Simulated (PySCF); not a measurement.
PySCF input:

```python
from pyscf import gto, scf, dft

mol = gto.M(
    atom='''
    Al    0.15646945    1.00339039    1.21586337
    I    -0.16324767    1.53410160   -1.49814572
    I     0.12486837   -1.78021623    1.19991508
    ''',
    basis='def2-tzvpd',
    ecp='def2-tzvp',
    charge=-1,
    spin=0,
    verbose=4,
)

mf = dft.RKS(mol, xc='bp86').density_fit(auxbasis='def2-universal-jkfit')
mf.grids.level = 3
mf.conv_tol = 1e-9
mf.max_cycle = 100
mf.max_memory = 1500
mf.kernel()
if not mf.converged:
    mf = mf.newton()
    mf.kernel(mf.make_rdm1())
mf.analyze()
```

Task: What final total energy does it print?

Result: -838.32993 Eh (BP86/def2-TZVPD).
